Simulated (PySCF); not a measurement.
HClF2OSi (SMILES O[Si](F)(F)Cl), singlet, at a GFN2-xTB geometry; BHANDHLYP/6-31G (PySCF).

Starting point, a job that works:

Here is a job for PySCF.
```python
from pyscf import gto, scf, dft

mol = gto.M(
    atom='''
O     1.637758   -0.461005   -0.443170
Si    0.120506   -0.269715    0.022409
F    -0.061356   -0.770156    1.525323
F    -0.684548   -1.335858   -0.827396
Cl   -0.615428    1.553356   -0.174176
H     2.386253    0.011123   -0.088718
''',
    basis='6-31g',
    charge=0,
    spin=0,
    verbose=3,
)

mf = dft.RKS(mol)
mf.xc = 'bhandhlyp'
mf.kernel()
```

It converges to -1025.08859 Eh.

Edit:
```diff
 mf = dft.RKS(mol)
-mf.xc = 'bhandhlyp'
+mf.xc = '0.5*HF + B88, LYP'
 mf.kernel()
```

### Question
What happens when this is run?

### Answer
The exchange weights add up to more than one. The run ends without an error, but with the wrong result: -1063.94574 Eh against -1025.08859 Eh for the correct input (-38.86 Eh). Signs: functional in use 0.5*HF + B88, LYP in place of bhandhlyp.

Edit:
```diff
 mf = dft.RKS(mol)
-mf.xc = 'bhandhlyp'
+mf.xc = '0.5*HF + 0.5*B88 + LYP'
 mf.kernel()
```

### Question
Predict the outcome of the edited job.

### Answer
The text has no comma between exchange and correlation. The run stops with an error: `KeyError: "LibXCFunctional: name 'LYP' not found."`.
